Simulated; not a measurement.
All-electron atom: the uranium ion U48+ in [Kr] 4d8. Method: scalar-relativistic Kohn-Sham, r2SCAN, spin-polarised, spherical densities, finite nucleus; open shells are filled with parallel spins first (spin-orbit coupling, left out, can overturn this in heavy ions); meta-GGA in the generalised Kohn-Sham scheme; Fermi nuclear charge, rms radius 5.8571 fm; computed with a radial shooting solver on a logarithmic mesh with Libxc functionals. Some entries of the table are withheld. Estimate them.

orbital,occ.,eigenvalue (hartree),<1/r> (bohr^-1),<r^2> (bohr^2)
1s up,1,-4349.591,122.6,0.0002620
1s down,1,-4349.591,122.6,0.0002620
2s up,1,-883.6981,28.92,0.003911
2s down,1,-883.5423,28.92,0.003911
2p up,3,-748.8695,24.15,0.003496
2p down,3,-748.7388,24.16,0.003495
3s up,1,-285.4174,10.77,0.02462
3s down,1,-285.3844,10.76,0.02462
3p up,3,-247.6475,9.430,0.02623
3p down,3,-247.6025,9.430,0.02622
3d up,5,-215.3722,8.731,0.02173
3d down,5,-215.2641,8.730,0.02172
4s up,1,(1),5.047,0.1011
4s down,1,(2),5.044,0.1012
4p up,3,-112.8207,4.542,0.1124
4p down,3,-112.5149,4.538,0.1125
4d up,5,-99.96551,4.213,0.1133
4d down,3,-99.65381,4.211,0.1135

Answer. 
(1) 4s up eigenvalue (hartree): -126.3995
(2) 4s down eigenvalue (hartree): -126.0854

Timing: the run behind this took 0.15 s on one thread (processor not recorded).
